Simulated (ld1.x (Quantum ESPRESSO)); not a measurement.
**At TM semilocal: all-electron and pseudo phase curves**

At (Z = 85), norm-conserving Troullier–Martins (semilocal form), made with ld1.x (Quantum ESPRESSO) 7.5 (PBE, scalar-relativistic). Core [Xe] 4f14, reference 5d10 6s2 6p5. Waves: 6s (bound): rc 1.60 bohr; 6p (bound): rc 2.30 bohr; 5d (bound): rc 1.10 bohr. Local part: the d channel. Core correction: none.

The phase is arctan(r·u′/u) with u = r·R(r), unwrapped; energies in Ry, scanned from -5 to 5 Ry. A pole is an energy at which the radial function vanishes at the test radius. The pseudo phase is shifted by a multiple of π to meet the all-electron one at the reference energy, and phase errors are pseudo minus all-electron; the curves can meet again beyond the range given. Levels narrower than the energy grid can be missing from the lists of poles.

```csv
channel,radius (bohr),reference energy (Ry),"poles, all-electron","poles, pseudo",unbroken range about the reference energy with phases within 0.05 rad,phase error 1 Ry above the reference energy (rad)
s,2.49,-1.42,-0.33,-0.34,below 2.1,-0.002
p,2.49,-0.49,1.64,1.56,below 3.5,-0.004
d,2.49,-2.91,"-2.83, 4.66","-2.83, 4.61",the whole range,-0.000
```

Phases in the p channel:

| E (Ry) | all-electron | pseudo |
| --- | --- | --- |
| -5.00 | 1.367 | 1.365 |
| -4.48 | 1.351 | 1.349 |
| -3.96 | 1.331 | 1.329 |
| -3.44 | 1.304 | 1.302 |
| -2.92 | 1.266 | 1.264 |
| -2.40 | 1.210 | 1.207 |
| -1.88 | 1.111 | 1.109 |
| -1.36 | 0.901 | 0.898 |
| -0.84 | 0.287 | 0.285 |
| -0.32 | -0.806 | -0.806 |
| 0.20 | -1.262 | -1.265 |
| 0.72 | -1.433 | -1.438 |
| 1.24 | -1.523 | -1.531 |
| 1.76 | -1.583 | -1.593 |
| 2.28 | -1.629 | -1.645 |
| 2.80 | -1.671 | -1.695 |
| 3.32 | -1.714 | -1.755 |
| 3.84 | -1.765 | -1.840 |
| 4.36 | -1.833 | -1.998 |
| 4.88 | -1.943 | -2.424 |

The run behind this took 2.8 s (wall time) on one thread (processor not recorded).
